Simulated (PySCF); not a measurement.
PySCF was given this input:
```python
from pyscf import gto, scf, dft

mol = gto.M(
    atom='''
B     0.01808306   -0.01978242   -0.03760993
Br   -1.50731106   -1.11118164   -0.13755349
Br    0.01971195    1.66670358   -0.86448993
Br    1.48501581   -0.55269588    1.00741627
''',
    basis='def2-svp',
    verbose=4,
)

mf = dft.RKS(mol)
mf.xc = 'pbe'
mf = mf.density_fit(auxbasis='def2-universal-jkfit')
mf.kernel()
```

Q: What is the computed number of basis functions (DF-PBE/def2-SVP run with PySCF)?

A: 110

Q: Estimate the total energy that DF-PBE/def2-SVP returns for this input.

A: -7745.272509 Ha

Q: What Mulliken (on the basis functions themselves) charges in atom order does DF-PBE/def2-SVP give?

A: B1 -0.08, Br2 0.03, Br3 0.03, Br4 0.03

Q: Give the dipole moment at the level DF-PBE/def2-SVP.

A: 0.00 D

Q: Predict the nuclear repulsion energy from DF-PBE/def2-SVP.

A: 745.8805 Eh
